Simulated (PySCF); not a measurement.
A mixed set of molecules. Theory: TDDFT PBE0/def2-SVPD, vertical, gas phase, core orbitals frozen in the response (PySCF). Geometries: PBE0-D3(BJ)/def2-SVP; one conformer of each isolated species. Triplets are in the Tamm–Dancoff approximation. Ions are computed without counter-ions or solvent.

Problem. Rank by computed HOMO energy, highest first.
A. `S=CC1CC1`
B. `[BH3-][P+](F)(F)F`
C. `C1C(C(Cl)Cl)CO1`
D. `C[S+](C)C`
E. `C1C[C@@H]2CC[C@@H]2C1`
F. `C[C@@H]1C=CC(C(F)F)=C1`
G. `CCN[Si](C)(C)NCC`
H. `S=COC(F)F`

Solution. G (-6.24 eV), A (-6.38 eV), F (-6.75 eV), H (-7.46 eV), C (-7.75 eV), E (-8.08 eV), B (-9.87 eV), D (-14.23 eV).

```tsv
SMILES	HOMO (eV)	T1 (eV)	LUMO (eV)	gap (eV)	f (S1)	S1 mainly
CCN[Si](C)(C)NCC	-6.24	5.52	0.49	6.73	0.022	H→L (93%)
S=CC1CC1	-6.38	2.07	-2.04	4.35	0.000	H→L (100%)
C[C@@H]1C=CC(C(F)F)=C1	-6.75	–	-1.03	5.72	0.053	H→L (98%)
FC(F)OC=S	-7.46	2.82	-2.33	5.12	0.000	H→L (100%)
ClC(Cl)C1COC1	-7.75	–	-0.33	7.42	0.010	H→L (97%)
C1C[C@@H]2CC[C@@H]2C1	-8.08	7.51	0.78	8.86	0.010	H→L (67%)
[BH3-][P+](F)(F)F	-9.87	7.25	-0.26	9.62	0.000	H→L/L+1 (52%)
C[S+](C)C	-14.23	7.02	-4.53	9.69	0.063	H→L/L+1 (≥92%)
```

H and L stand for HOMO and LUMO; a dash means that no computed state gives the value. A slash joins orbitals within 0.01 eV of each other, whose weights are summed (≥ marks a lower bound).

- `CCN[Si](C)(C)NCC`: Löwdin shares by element: HOMO nitrogen 59%, silicon 6%, carbon 4% or more (atoms not listed hold the other 31%); LUMO carbon 20% or more, silicon 12% (atoms not listed hold the other 67%).
- `S=CC1CC1`: S1 has the pattern of n→π* at C=S.
- `C[C@@H]1C=CC(C(F)F)=C1`: Löwdin shares by element: HOMO carbon 84% or more (atoms not listed hold the other 16%); LUMO carbon 68% or more (atoms not listed hold the other 32%).
- `FC(F)OC=S`: S1 has the pattern of n→π* at C=S.
- `ClC(Cl)C1COC1`: Löwdin shares by element: HOMO oxygen 57%, carbon 20% or more, hydrogen 5% or more (atoms not listed hold the other 18%); LUMO chlorine 64%, carbon 25% or more.
- `C1C[C@@H]2CC[C@@H]2C1`: Löwdin shares by element: HOMO (one of a set within 0.03 eV) carbon 69% or more (atoms not listed hold the other 31%); LUMO hydrogen 15% or more, carbon 14% or more (atoms not listed hold the other 71%).
- `[BH3-][P+](F)(F)F`: Löwdin shares by element: HOMO (one of a set within 0.03 eV) boron 43%, hydrogen 39% or more, phosphorus 8%; LUMO (one of a set within 0.03 eV) phosphorus 40%, fluorine 23% or more, boron 14% (atoms not listed hold the other 23%).
- `C[S+](C)C`: Löwdin shares by element: HOMO sulfur 56%, carbon 30%; LUMO (one of a set within 0.03 eV) sulfur 49%, carbon 36% (atoms not listed hold the other 15%).

Timing: 8 timed runs behind this (TDDFT PBE0/def2-SVPD; inputs of 8 to 27 atoms) took 33 s to 4.1 min of wall time each (median 57 s), on one thread of various AMD EPYC, Arm Neoverse and Intel Xeon processors (where recorded). Some hosts were shared, so the times are rough.
